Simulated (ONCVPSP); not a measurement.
**PBEsol ONCV dataset for astatine (At), scalar-relativistic all-electron reference.**

- Element: At
- Generator: ONCVPSP 4.0.1
- Type: optimised norm-conserving Vanderbilt (ONCV)
- Functional: PBEsol
- Relativity: scalar-relativistic
- Frozen core: [Xe] 4f14
- Valence charge: 17
- Reference configuration: 5d10 6s1.75 6p5.25
- Partial waves: 6s: rc 1.35 bohr, ncon 4, nbas 9, qcut 4.5 1/bohr, 2 projectors, debl 0.7 Ha; 6p: rc 1.85 bohr, ncon 4, nbas 7, qcut 4.5 1/bohr, 2 projectors, debl 3.4 Ha; 5d: rc 1.65 bohr, ncon 5, nbas 9, qcut 8.3 1/bohr, 2 projectors, debl 3.1 Ha
- Local potential: polynomial inside 0.85 bohr (lpopt 5, dvloc0 6 Ha)
- Core correction: none

All-electron outer shells of the reference configuration (PBEsol, scalar-relativistic, ld1.x):

```
shell  level (eV)  outermost node (bohr)  outermost maximum (bohr)
   5s     -186.95                   0.43                      0.74
   5p     -117.20                   0.46                      0.81
   5d      -39.99                   0.49                      0.97
   6s      -19.68                   0.93                      1.70
   6p       -6.85                   1.07                      2.16
```

**Question.** Is a potential produced?

**Answer.** No. ONCVPSP 4.0.1 stopped with "optimize: ERROR ps0norm > uunorm, code will stop": the continuity conditions at rc already need more norm inside rc than the all-electron wave has, so norm conservation cannot be met. It happened in the s channel.

Run time: the ONCVPSP run behind this lasted 0.42 s of wall time on one thread (processor not recorded).
